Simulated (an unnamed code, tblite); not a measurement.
Cost and result up the ladder for C₂H₃CuF₃N⁻ (relaxed from a model of [CuF3(NCMe)]-, whose bonding it doesn't keep) (10 atoms). Charge -1, multiplicity 2. Geometry: PBE-D4/def2-SVPD.

```xyz
10

Cu    1.8378    0.6888   -0.9907
F     0.8272   -0.3748   -2.1250
F     3.4720    1.1035   -1.7444
F     1.6718    1.4337    0.6994
N    -3.3764   -0.3373    1.2259
C    -2.2439   -0.4106    0.9340
C    -0.8393   -0.5035    0.5733
H    -0.3911   -1.4118    1.0207
H    -0.2604    0.3741    0.9349
H    -0.6978   -0.5623   -0.5279
```

The unnamed code on 4 threads of Arm Neoverse V2 on a shared host; xTB runs through tblite. Times are rough, summed over both states, and most runs start from the orbitals of an earlier one. PBE0-D4/def2-TZVPD serves as the yardstick here, not as an exact answer. The other state is a triplet.

The xTB rows come from tblite. In the doublet geometry the species has come apart into loosely held pieces. No other spin state of charge -1 was run. In the triplet geometry the species has come apart into loosely held pieces.

Raw xTB energies of ions are shifted by several eV, and xTB has no spin-polarisation term.

| level | functions | wall time | vertical IE (eV) | difference from PBE0-D4/def2-TZVPD (eV) |
| --- | --- | --- | --- | --- |
| GFN1-xTB | 39 | – | 9.22 | 2.60 |
| GFN2-xTB | 36 | – | 10.17 | 3.54 |
| PBE-D4/def2-TZVPD | 306 | 15 s | 5.46 | -1.17 |
| BLYP-D4/def2-TZVPD | 306 | 17 s | 5.43 | -1.20 |
| PBE0-D4/def2-TZVPD | 306 | 2.1 min | 6.63 | 0.00 |
